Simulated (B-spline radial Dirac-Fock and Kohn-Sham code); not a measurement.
Auger decay of the 1s hole in U

System: neutral uranium, configuration 1s2 2s2 2p6 3s2 3p6 3d10 4s2 4p6 4d10 4f14 5s2 5p6 5d10 5f3 6s2 6p6 6d1 7s2.

Calculated with a radial B-spline solver, using independent-particle rates on relativistic LDA orbitals of the hole state (multipoles up to L = 3, Coulomb Auger matrix elements, transition energies from Dirac-Fock). Kinetic energies are configuration averages from the vacuum level; the two-hole energies are estimated from single-hole states. The rates lack the Breit term, which in heavy atoms raises K-L1L1 and K-L1L2.

| transition | kinetic energy (eV) | width (meV) | share (%) |
| --- | --- | --- | --- |
| K-L1L1 | 71747.7 | 203 | 9.9 |
| K-L1L2 | 72567.7 | 323 | 15.7 |
| K-L2L2 | 73282.6 | 21.6 | 1.0 |
| K-L1L3 | 76387.5 | 177 | 8.6 |
| K-L2L3 | 77138.6 | 389 | 18.9 |
| K-L3L3 | 80951.4 | 125 | 6.1 |
| K-L1M1 | 88148.7 | 83.5 | 4.1 |
| K-L1M2 | 88498.6 | 75.6 | 3.7 |
| K-L2M1 | 88952.0 | 53.3 | 2.6 |
| K-L1M3 | 89395.6 | 43.8 | 2.1 |
| K-L2M3 | 90203.7 | 81.0 | 3.9 |
| K-L1N1 | 92322.5 | 22.2 | 1.1 |
| K-L1N2 | 92485.7 | 20.0 | 1.0 |
| K-L1N3 | 92723.2 | 11.6 | 0.6 |
| K-L3M1 | 92739.6 | 28.2 | 1.4 |
| K-L3M2 | 93094.5 | 69.6 | 3.4 |
| K-L2N1 | 93135.4 | 13.4 | 0.7 |
| K-L2N3 | 93537.1 | 20.6 | 1.0 |
| K-L3M3 | 93995.4 | 52.3 | 2.5 |
| K-L3M4 | 94554.3 | 12.9 | 0.6 |
| K-L3N2 | 97082.7 | 17.4 | 0.8 |
| K-L3N3 | 97321.1 | 13.3 | 0.6 |
| K-M1M2 | 104761.4 | 12.7 | 0.6 |
| K-M2M3 | 106002.5 | 14.8 | 0.7 |

The listed channels hold 92 % of the non-radiative rate. Summed by principal shells, of 2.05 eV in all: KLL 60.3 %, KLM 26.1 %, KLN 6.8 %, KMM 2.7 %, KLO 1.6 %, KMN 1.4 %.
